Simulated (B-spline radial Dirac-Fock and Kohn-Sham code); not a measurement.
M5 emission of Bk

System: the free berkelium atom, configuration [Rn] 5f7 6d2 7s2 (an excited configuration).

Calculated with an atomic code on a B-spline grid, using independent-particle rates on relativistic LDA orbitals of the hole state (multipoles up to L = 3, Coulomb Auger matrix elements, transition energies from Dirac-Fock).

| line | multipole | energy (eV) | width (meV) | share (%) |
| --- | --- | --- | --- | --- |
| Mζ1 | E1 | 2875.0 | 6.13 | 2.59 |
| Mα2 | E1 | 3616.9 | 10.5 | 4.45 |
| Mα1 | E1 | 3631.8 | 206 | 87.2 |
| M5-O3 | E1 | 3880.1 | 1.49 | 0.630 |
| M5-P3 | E1 | 4115.5 | 0.248 | 0.105 |
| M5-O6 | E1 | 4130.0 | 0.582 | 0.246 |
| M5-O7 | E1 | 4131.7 | 11.3 | 4.79 |

The listed lines hold 100.0 % of the radiative rate. The radiative width is 0.237 eV in the length form and 0.237 eV in the velocity form; the two differ because the transition energies are not eigenvalue differences of the potential that gave the orbitals.
